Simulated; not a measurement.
Reactions of `BC(=O)O`.

Gas-phase electronic energies from the program, PBE0-D4/def2-TZVP geometries. CBS: MP2 limit from def2 TZ/QZ plus the TZ coupled-cluster correction, frozen cores. This one scheme is used for every species, atoms too. No spin–orbit coupling; open shells (•) take unrestricted orbitals. Spin–orbit coupling would lower the free atoms: a little for B, C, O. def2 core potentials past Kr. For Ga, Te outer-core shells are correlated without core-valence functions, so the limit isn't a true one: a few kJ/mol of doubt a bond, and 10 to 20 or more in all where bonds break to atoms. Scalar relativity is left out up to krypton. One conformer a species, not always the lowest.

Question: Order these by ΔE at CCSD(T)/CBS, lowest first. (Estimate.)
A. `BC(=O)O` → B• + C• + 3 H• + 2 O•
B. `BC(=O)O` + H₂Te → `O=C(O)[TeH]` + BH₃
C. `BC(=O)O` + `[OH][GaH2]` → `[BH2][GaH][OH]` + `O=CO`
D. `BC(=O)O` → `B1OCO1`
E. `BC(=O)O` + `CCCl` → `BCCCl` + `O=CO`
F. `BC(=O)O` + `[SiH3]N[SiH2]Cl` → `BN([SiH3])[SiH2]Cl` + `O=CO`

Answer: D (-179.6 kJ/mol), F (-119.2 kJ/mol), E (+2.9 kJ/mol), C (+17.1 kJ/mol), B (+29.1 kJ/mol), A (+2799.9 kJ/mol).

Largest T1 diagnostic: 0.019, for `BC(=O)O`.

Wall-clock times of runs on species here (3 to 12 atoms): PBE0-D4/def2-TZVP relaxation (12 runs), 1.4 to 76 s each; PBE0-D4/def2-TZVP vibrational analysis (12 runs), 1.5 s to 2.8 min each. They ran on 2 to 4 threads of various AMD EPYC, Arm Neoverse and Intel Xeon processors (where recorded). Some hosts were shared with other jobs. The program was a development build.
